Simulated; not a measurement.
Several settings on one geometry of AlH2(NCS) (CH2AlNS) (that of the charge 0 singlet, r2SCAN-D4/def2-TZVP). The program on 4 threads of Arm Neoverse V1 on a shared host; times are rough.

Cartesian coordinates in Å:
```
Al 0.6560 1.1352 0.0005
H 2.2263 1.0508 0.0466
H -0.1924 2.4595 -0.0383
N -0.2393 -0.4031 -0.0163
C -0.8346 -1.4404 -0.0039
S -1.6160 -2.8019 0.0114
```

Totals from different functionals, basis sets or treatments of relativity can't be compared as stabilities.

The 6-31G sets use Cartesian d functions. Correlated methods freeze 12 core orbitals.

(1) Give the basis size and estimate the energy, ⟨S²⟩ and time of these runs.

| run | method | charge | state | further keys |
| --- | --- | --- | --- | --- |
| 1 | RKS CAM-B3LYP-D3(BJ)/def2-mTZVPP | 0 | singlet | final_grid: {core_spheres: 5, valence_spheres: 4, degree: 11}; point_charges: [{charge: 0.50, position_ang: [4.814, -0.628, 0.410]}]; scf: {omitted_lower_state_checks: [starts]} |
| 2 | RKS PBEsol-D3(BJ)/6-31G* | 0 | singlet | accuracy: high; scf: {omitted_lower_state_checks: [starts]}; forces asked |
| 3 | RKS PBE0-DH/STO-3G | 0 | singlet | scf: {omitted_lower_state_checks: [starts]} |

## Answers

(1) 
```
run  functions  energy (Eh)  ⟨S²⟩  wall time
  1        102    -734.7206     –     0.65 s
  2         72    -732.7638     –      1.8 s
  3         30    -725.7631     –      0.4 s
```
